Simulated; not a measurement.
A structure relaxed at PBE0-D4/def2-TZVP, charge 0, multiplicity 1:

Cartesian coordinates in Å:
```
C -2.833 -0.376 -3.750
C -3.397 0.625 -2.925
C -2.798 0.967 -1.749
C -1.604 0.330 -1.330
C -0.970 0.662 -0.129
C 0.196 0.044 0.286
C 0.762 -0.967 -0.554
C 1.969 -1.623 -0.152
C 2.584 -1.308 1.004
C 2.055 -0.303 1.878
C 2.711 0.010 3.077
C 2.216 0.971 3.926
C 1.042 1.646 3.589
C 0.385 1.352 2.416
C 0.867 0.377 1.532
C 0.140 -1.302 -1.745
C -1.036 -0.679 -2.163
C -1.685 -1.009 -3.379
H -3.321 -0.637 -4.682
H -4.311 1.120 -3.235
H -3.229 1.735 -1.114
H -1.427 1.432 0.480
H 2.378 -2.386 -0.806
H 3.498 -1.812 1.298
H 3.623 -0.523 3.325
H 2.733 1.204 4.850
H 0.644 2.406 4.252
H -0.523 1.892 2.181
H 0.582 -2.071 -2.371
H -1.249 -1.778 -4.009
```

**Question.** Give its formula and SMILES.

**Answer.** C18H12, `c1ccc2cc3c(ccc4ccccc43)cc2c1`.

**Question.** Point group (tolerance 0.08 Å, 0.16 Å for H)?

**Answer.** Cs.

**Question.** Summarise the bond lengths by kind.

**Answer.** 21 × C–C 1.347 to 1.454 Å; 12 × C–H 1.082 to 1.086 Å.

All numbers were calculated with an electronic-structure code.

Wall time of a run on this molecule (30 atoms): PBE0-D4/def2-TZVP relaxation, 14 s. It ran on one NVIDIA H100 GPU, with 10 threads of AMD EPYC 7R13. The host was shared with other jobs. The program was a development build.
